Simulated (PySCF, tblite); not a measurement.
Compound: C5H11FSi.
Cartesian coordinates in Å at the GFN2-xTB level; atoms count from 1:
```
atom  x, y, z in Å
C1    -1.060    1.623    0.211
Si2   -0.731   -0.092   -0.550
C3    -2.341   -1.102   -0.572
C4     0.516   -1.038    0.514
C5     1.794   -0.742    0.700
C6     2.500    0.428    0.098
F7     3.796    0.096   -0.227
H8    -1.391    1.539    1.242
H9    -0.166    2.240    0.205
H10   -1.831    2.155   -0.338
H11   -0.225    0.062   -1.926
H12   -2.187   -2.081   -1.016
H13   -3.111   -0.599   -1.148
H14   -2.730   -1.254    0.431
H15    0.138   -1.909    1.035
H16    2.433   -1.349    1.331
H17    2.571    1.255    0.817
H18    2.016    0.775   -0.819
```

Jobs on this species (18 atoms, 64 electrons) with PySCF (density fitting) and tblite. Hardware of each: Arm Neoverse N1, one thread (shared host). Other jobs ran on the host; a repeat could differ by tens of per cent or more.

Question: Rank these jobs by wall time, shortest first.
B. PBE0/pcSseg-1; shieldings, charges and field gradients; 181 basis functions
C. CAM-B3LYP/def2-SVPD; 8 singlets by full TDDFT, 3 Tamm–Dancoff triplets, polarisability; 235 basis functions

Answer: B (48 s), C (1.8 min).

All jobs:

| level and settings | work | basis functions | SCF cycles | wall time |
| --- | --- | --- | --- | --- |
| GFN2-xTB | L-BFGS relaxation | – | – | – |
| GFN2-xTB | Hessian by finite differences | – | – | – |
| PBE0/pcSseg-1 | shieldings, charges and field gradients | 181 | 13 | 48 s |
| CAM-B3LYP/def2-SVPD | 8 singlets by full TDDFT, 3 Tamm–Dancoff triplets, polarisability | 235 | 12 | 1.8 min |
